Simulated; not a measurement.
Reactions of `O[SiH](O)C=C[SiH3]`.

Calculated with an electronic-structure code (gas phase, PBE0-D4/def2-TZVP geometries, no zero-point term in ΔE). CCSD(T)/CBS is the MP2 limit (def2-TZVPP, def2-QZVPP) plus CCSD(T) − MP2 in def2-TZVPP, frozen cores. This one scheme is used for every species. Double bonds are as drawn, so ΔE can hold a change between cis and trans. DFT in def2-TZVPP. For Ge outer-core shells are correlated without core-valence functions, which leaves a few kJ/mol of doubt a bond. Scalar relativity is left out up to krypton. One conformer a species, not always the lowest.

| reaction | r2SCAN-D4 (kJ/mol) | MP2/CBS(def2) (kJ/mol) | B2PLYP (kJ/mol) |
| --- | --- | --- | --- |
| `O[SiH](O)/C=C/[SiH3]` + `N[Si](F)(F)F` → `O[SiH](O)N[Si](F)(F)F` + `C=C[SiH3]` | -81 | -80 | -80 |
| `O[SiH](O)/C=C/[SiH3]` + dimethylamine → `CN(C)[SiH](O)O` + `C=C[SiH3]` | -68 | -71 | -68 |
| `O[SiH](O)/C=C/[SiH3]` + `CCC(Cl)CCl` → `O[SiH](O)/C=C\[SiH2]Cl` + `CCC(C)Cl` | -167 | -169 | -162 |
| `O[SiH](O)/C=C/[SiH3]` + `[OH][AlH2]` → `O[SiH](O)[O][AlH2]` + `C=C[SiH3]` | -137 | -137 | -141 |
| `O[SiH](O)/C=C/[SiH3]` + `O[SiH2]F` → `O[SiH](O)O[SiH2]F` + `C=C[SiH3]` | -131 | -132 | -135 |
| `O[SiH](O)/C=C/[SiH3]` + `B/C=C/O` → `B/C=C/O[SiH3]` + `C=C[SiH](O)O` | -72 | -80 | -81 |
| `O[SiH](O)/C=C/[SiH3]` + `N=CS` → `[SiH3]/N=C\S` + `C=C[SiH](O)O` | -47 | -47 | -47 |
| `O[SiH](O)/C=C/[SiH3]` + `NCF` → `NC[SiH](O)O` + `F/C=C/[SiH3]` | 26 | 32 | 31 |
| `O[SiH](O)/C=C/[SiH3]` + silanol → `O[SiH2]/C=C\[SiH](O)O` + SiH₄ | -17 | -10 | -10 |
| `O[SiH](O)/C=C/[SiH3]` + `C[SiH2][GeH2][OH]` → `O[SiH2]/C=C/[SiH3]` + `C[SiH](O)[GeH2][OH]` | 30 | 28 | 28 |

(1) Give the CCSD(T)/CBS values in the same order. (Estimate.)

Largest T1 diagnostic: 0.015, for `[SiH3]/N=C\S`.

Results:

(1) The calculation gave: -81, -70, -164, -138, -133, -78, -43, 31, -12, 28 kJ/mol.

Wall times of runs on species here (5 to 15 atoms): PBE0-D4/def2-TZVPP single point (27 runs), 0.45 to 29 s each on 2 to 4 threads, plus one NVIDIA H100 GPU for 7 of the runs; PBE0-D4/def2-TZVP vibrational analysis (16 runs), 9 s to 5.6 min each on 2 to 4 threads, plus one NVIDIA H100 GPU for one of the runs. They ran on various AMD EPYC, Arm Neoverse and Intel Xeon processors (where recorded). Some hosts and some GPUs were shared, and the program was a development build.
